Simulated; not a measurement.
Reactions of `[NH2][GeH]`.

Gas-phase electronic energies from the program, PBE0-D4/def2-TZVP geometries. CCSD(T)/CBS adds triple-zeta CCSD(T) − MP2 to the extrapolated MP2 energy (def2 sets, frozen cores). This one scheme is used for every species, atoms too. DFT in def2-TZVPP. Open shells (•) are unrestricted, without spin–orbit coupling. Spin–orbit coupling would lower the free atoms: clearly for Ge. For Ge outer-core shells are correlated without core-valence functions, so the limit isn't a true one: a few kJ/mol of doubt a bond, and 10 to 20 or more in all where bonds break to atoms. Scalar relativity is left out up to krypton. One conformer a species, not always the lowest.

```
                                                                   reaction  PBE-D4 (kcal/mol)  PBE0-D4 (kcal/mol)  ωB97M-V (kcal/mol)
               `[NH2][GeH]` + `CCOC(=O)CC` → `C[CH2][Ge][NH2]` + `CCC(=O)O`              -12.7               -12.7               -12.0
            `[NH2][GeH]` + `[SiH3]N[SiH3]` → `[SiH3][N]([SiH3])[GeH]` + NH₃               -1.0                -0.9                -0.3
                                `[NH2][GeH]` + `CNC` → `C[N](C)[GeH]` + NH₃               -3.9                -3.0                -2.2
                          `[NH2][GeH]` + `CSC(C)C` → `C[S][GeH]` + `CC(C)N`               -5.7                -5.6                -3.5
                                             `[NH2][GeH]` → Ge• + 3 H• + N•              353.1               342.7               347.6
                `[NH2][GeH]` + `C[SiH](N)N` → `[NH2][Ge][NH2]` + `C[SiH2]N`                0.8                 1.4                 1.8
                                   `[NH2][GeH]` + CH₃OH → `C[O][GeH]` + NH₃               -2.9                -1.9                -2.6
`[NH2][GeH]` + `[SiH3]N([SiH3])[Si]S` → `[SiH3][N]([SiH3])[GeH]` + `N[Si]S`               -2.9                -3.7                -4.0
 `[NH2][GeH]` + `[SiH3][O][GeH2][SH]` → `[NH2][Ge][O][SiH3]` + `[SH][GeH3]`              -13.8               -13.3               -13.4
                                     `[NH2][GeH]` + H₂S → `[SH][GeH]` + NH₃               -8.9                -8.7                -6.8
```

Question: Give the CCSD(T)/CBS values in the same order. (Best estimate.)

Answer: Computed: -13.6, -1.8, -4.2, -3.9, 348.8, 1.2, -2.3, -4.4, -13.3, -7.0 kcal/mol.

Largest T1 diagnostic: 0.016, for `C[O][GeH]`.

Wall times of runs on species here (3 to 17 atoms): PBE-D4/def2-TZVPP single point (24 runs), 0.2 to 8.5 s each on 2 to 4 threads, plus one NVIDIA H100 GPU for one of the runs; B97M-V/def2-TZVPP single point (22 runs), 0.55 to 15 s each on 2 to 4 threads; PBE0-D4/def2-TZVP relaxation (24 runs), 0.6 s to 1.8 min each on 2 to 4 threads, plus one NVIDIA H100 GPU for one of the runs; PBE0-D4/def2-TZVP vibrational analysis (22 runs), 2.9 s to 7.4 min each on 2 to 4 threads. They ran on various AMD EPYC, Arm Neoverse and Intel Xeon processors (where recorded). Some hosts and some GPUs were shared with other jobs. The program was a development build.
